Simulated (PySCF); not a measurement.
Species: C7H9O (doublet state).
Structure used (GFN2-xTB), in Å, numbered top down from 1:
```xyz
17
C7H9O angstrom
C     -1.012    2.269   -0.165
C     -0.435    1.298   -0.844
C     -0.053   -0.027   -0.236
C      1.444   -0.204   -0.341
C      2.230   -0.405    0.699
C     -0.798   -1.229   -0.719
C     -1.252   -1.429    0.674
O     -0.579   -0.241    1.087
H     -1.273    3.207   -0.625
H     -1.241    2.150    0.880
H     -0.194    1.386   -1.894
H      1.817   -0.177   -1.355
H      1.829   -0.429    1.698
H      3.292   -0.543    0.588
H     -0.577   -1.926   -1.501
H     -0.871   -2.324    1.190
H     -2.334   -1.363    0.853
```

The hyperfine couplings belong to this conformer and change with its torsions.

The species is `C1OC(C=C)([CH]1)C=C` [radical].

Level of theory: UKS B3LYP, pcH-1 on C H O, non-relativistic, mean-field spin-orbit, GIAO in PySCF 2.14.0. One conformer (not necessarily the lowest) at the GFN2-xTB geometry, without solvent, vibrations or thermal averaging. Couplings are sensitive to structure, and on GFN2-xTB geometries they can be far from those on DFT ones. Stability of the SCF solution: not tested.

(1) The isotropic 13C couplings, averaged over equivalent nuclei, are +145.0, +41.5, -31.8, -26.3, +2.0 MHz. Assign them to C1/C5; C2/C4; C3; C6; C7.

(2) Match the computed a_iso(1H) values +102.7, -44.2, +4.0, -2.0, +0.9 MHz (means over equivalent nuclei) with the sites H9/H14; H10/H13; H11/H12; H15; H16/H17.

Results:

(1) 
| site | a_iso (MHz) | ρ(0) (bohr⁻³) | position | distance from C6 (Å) | spin population | largest \|T\| (MHz) |
| --- | --- | --- | --- | --- | --- | --- |
| C1/C5 | +2.0 | +0.0018 | 3 bonds from C6 | 3.50 | +0.02 | 2.7 |
| C2/C4 | +41.5 | +0.0369 | 2 bonds from C6 | 2.53 | +0.02 | 8.0 |
| C3 | -26.3 | -0.0234 | 1 bond from C6 | 1.49 | -0.05 | 3.2 |
| C6 | +145.0 | +0.1290 | largest spin population | 0.00 | +1.00 | 158.3 |
| C7 | -31.8 | -0.0282 | 1 bond from C6 | 1.48 | -0.08 | 3.1 |

(2) 
```
   site  a_iso (MHz)  ρ(0) (bohr⁻³)            position  distance from C6 (Å)  bound to  spin population there  largest |T| (MHz)
 H9/H14         +4.0        +0.0009     4 bonds from C6                  4.41     C1/C5                  +0.02                2.5
H10/H13         +0.9        +0.0002     4 bonds from C6                  3.71     C1/C5                  +0.02                2.3
H11/H12         -2.0        -0.0004  γ, 3 bonds from C6                  2.91     C2/C4                  +0.02                5.6
    H15        -44.2        -0.0099   α, 1 bond from C6                  1.07        C6                  +1.00               38.8
H16/H17       +102.7        +0.0230  β, 2 bonds from C6                  2.20        C7                  -0.08                8.4
```

ρ(0) is the spin density at the nucleus and T the dipolar tensor; entries for several nuclei are means. The Mulliken spin populations are largest on C6 (+1.00) and C7 (-0.08). C6 is the only atom above +0.15. The positive populations add up to 1.16 and the negative ones to -0.16, together 2S = 1. The angles at C6 add up to 350.2°, so it is slightly pyramidal.

Class means assume fast exchange of nuclei equivalent by connectivity; if that motion is slow, each nucleus keeps its own coupling.

The PySCF run behind this (17 atoms in its input) needed 72 s of wall time on one thread of Arm Neoverse V1, with a peak memory of 0.97 GiB. The host was shared with other jobs, which can slow a run.
